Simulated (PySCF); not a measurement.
Ranking problems on computed properties.

All species are isolated and taken at one optimised geometry, non-relativistic unless stated. Electronic properties by PySCF.

The conformers computed, where there is a choice (atom-mapped SMILES and torsion angles):
- `[NH2:1][SiH:2]([NH2:3])[CH2:4][c:5]1[cH:6][cH:7][cH:8][s:9]1`: N1–Si2–C4–C5 175°, Si2–C4–C5–C6 -96°, H–N1–Si2–N3 70°, H–N1–Si2–N3 -68°, H–N3–Si2–N1 -160°, H–N3–Si2–N1 61°
- `[CH3:1][O:2][C:3](=[O:4])[C:5]#[C:6][CH2:7][SiH2:8][Cl:9]`: C1–O2–C3–O4 -1°, C6–C7–Si8–Cl9 59°
- `[CH3:1][CH2:2][C@@:3]([CH3:4])([CH:5]=[O:6])[C@H:7]([CH3:8])[SiH3:9]`: C1–C2–C3–C4 62°, C2–C3–C5–O6 152°, C2–C3–C7–C8 -44°
- `[CH2:1]=[CH:2][SiH2:3][C:4](=[C:5]=[O:6])[SiH2:7][CH3:8]`: C1–C2–Si3–C4 19°, C2–Si3–C4–C5 -105°, Si3–C4–Si7–C8 -87°
- `[CH2:1]=[CH:2][CH2:3][C:4](=[C:5]=[O:6])[SiH2:7][SiH3:8]`: C1–C2–C3–C4 -116°, C2–C3–C4–C5 -98°, C3–C4–Si7–Si8 -68°
- `[H]/[N:7]=[CH:6]/[CH2:5][C@@H:4]([CH2:3][C:2]#[CH:1])[NH:8][SiH3:9]`: C2–C3–C4–C5 68°, C3–C4–C5–C6 72°, C4–C5–C6–N7 -123°, C3–C4–N8–Si9 -83°
- `[CH2:1][O:2][C@@H:3]1[CH:4]=[CH:5][C:6](=[O:7])[O:8]1`: C1–O2–C3–C4 175°
- `[O:1]=[C:2]1[CH2:3][CH:4]=[CH:5][O:6][C@@H:7]1[SiH2:8][Cl:9]`: O6–C7–Si8–Cl9 -64°
- `[CH3:1][CH2:2][O:3][C@@:4]1([SiH3:5])[CH2:6][C@@H:7]1[CH2:8][CH3:9]`: C1–C2–O3–C4 178°, C2–O3–C4–Si5 74°, C6–C7–C8–C9 -161°

The conformers of `C=C1CO[SiH2]C(=C)[SiH2]1` and `F[C@@H]1CN[SiH2]C1` aren't listed.

Task: Rank by HOMO energy, highest first (PBE0/pcSseg-1 at GFN2-xTB geometries).
A. `C=C[SiH2]C(=C=O)[SiH2]C`
B. `C=C1CO[SiH2]C(=C)[SiH2]1`
C. `c1cc(C[SiH](N)N)sc1`
D. `CC[C@@](C)(C=O)[C@H](C)[SiH3]`
E. `[SiH2](C(=C=O)CC=C)[SiH3]`
F. `[H]/N=C/C[C@@H](CC#C)N[SiH3]`
G. `C(#CC(=O)OC)C[SiH2]Cl`

Result: C (-6.29 eV), E (-6.79 eV), F (-6.90 eV), A (-7.19 eV), D (-7.47 eV), B (-7.59 eV), G (-7.88 eV).

Task: Rank by smallest rotational constant, lowest first (GFN2-xTB).
A. `C=CCC(=C=O)[SiH2][SiH3]`
B. `[H]/N=C/C[C@@H](CC#C)N[SiH3]`
C. `O=C1CC=CO[C@@H]1[SiH2]Cl`
D. `[CH2]O[C@@H]1C=CC(=O)O1` [radical]

Result: B (0.639 GHz), A (0.739 GHz), C (0.917 GHz), D (1.306 GHz).

Task: Rank by dipole moment, lowest first (PBE0/pcSseg-1 at GFN2-xTB geometries).
A. `C=C[SiH2]C(=C=O)[SiH2]C`
B. `[H]/N=C/C[C@@H](CC#C)N[SiH3]`
C. `CC[C@@](C)(C=O)[C@H](C)[SiH3]`
D. `CCO[C@@]1([SiH3])C[C@@H]1CC`
E. `C=CCC(=C=O)[SiH2][SiH3]`

Result: D (1.22 D), B (1.48 D), E (1.86 D), A (2.15 D), C (3.60 D).

Task: Rank by HOMO–LUMO gap, highest first (PBE0/pcSseg-1 at GFN2-xTB geometries).
A. `F[C@@H]1CN[SiH2]C1`
B. `CCO[C@@]1([SiH3])C[C@@H]1CC`
C. `COC(=O)C#CC[SiH2]Cl`
D. `C=CCC(=C=O)[SiH2][SiH3]`
E. `C=C[SiH2]C(=C=O)[SiH2]C`
F. `N[SiH](N)Cc1cccs1`
G. `C=C1[SiH2]C(=C)CO[SiH2]1`

Result: B (7.89 eV), A (7.37 eV), C (6.82 eV), G (6.64 eV), E (6.48 eV), F (6.07 eV), D (5.58 eV).

Task: By how much do the two ends of that ranking differ?

Result: By 2.31 eV, between `CCO[C@@]1([SiH3])C[C@@H]1CC` and `C=CCC(=C=O)[SiH2][SiH3]`.

Run times: 11 timed runs behind this (inputs of 13 to 25 atoms) needed 17 s to 1.8 min of wall time each (median 68 s), on one thread of various Arm Neoverse processors. The hosts were shared, so the times are rough.
